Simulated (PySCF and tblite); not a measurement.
The numbers below are computed, except where a source is named.
C₇H₇N, numbered as in [CH2:1]=[CH:2][c:3]1[cH:4][cH:5][cH:6][cH:7][n:8]1.

Free energies: PBE0-D3(BJ)/def2-SVP (IEF-PCM, chloroform) on GFN2-xTB structures plus GFN2-xTB thermal terms, symmetry and mirror images included. Conformers within 3 kcal/mol (GFN2-xTB free energy) were kept, 10 at most. (PySCF 2.14, tblite 0.8.)

Rotational constants are equilibrium values for the commonest isotopes; dipoles come from the energy level named and are polarised by its solvent model.

Torsions listed: C1–C2–C3–N8.

| conformer | shape | symmetry | weight % |
| --- | --- | --- | --- |
| 1 | 0° | Cs | 81.9 |
| 2 | 180° | Cs | 18.1 |

Sets of constants, in random order:

```csv
set,A (MHz),B (MHz),C (MHz),abs μa (D),abs μb (D),abs μc (D)
P,5385,1622,1246,0.77,2.43,0.00
Q,5380,1657,1267,1.59,1.74,0.00
```

(1) Match each set to its conformer.

Results:

(1) P is conformer 2, Q is conformer 1.

Run time: the calculation behind this (15 atoms in its input) took 80 s of wall time on one thread of Intel Xeon 6975P-C. The host was shared with other jobs.
